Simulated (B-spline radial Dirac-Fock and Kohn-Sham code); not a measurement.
# Binding energies of Bk⁸⁹⁺ at several levels of theory

System: the Bk⁸⁹⁺ ion, configuration 1s2 2s2 2p4.

The density-functional columns are spherical, spin-unpolarised Dirac-Kohn-Sham results without Breit or QED terms: −ε is minus the orbital energy of the initial state and ΔSCF the difference of two total energies. The reference in the last column comes from relaxed Dirac-Fock hole states (ΔSCF) with Breit and QED corrections and a finite nucleus. All numbers are from a radial atomic solver, in eV; a selection of levels is shown. For the 1s level of heavy atoms much of the gap between ΔSCF and the reference is the Breit and QED part, -825.6 eV here; for other levels the error of the functional can be larger.

| level | LDA −ε | LDA ΔSCF | Dirac-Fock |
| --- | --- | --- | --- |
| 1s | 142516.6 | 143442.1 | 142589.0 |
| 2s | 34970.2 | 35200.0 | 35123.4 |
| 2p | 30915.4 | 31162.3 | 31075.1 |

Values without a named source are computed, but for edge energies of neutral atoms, which are taken from tables.
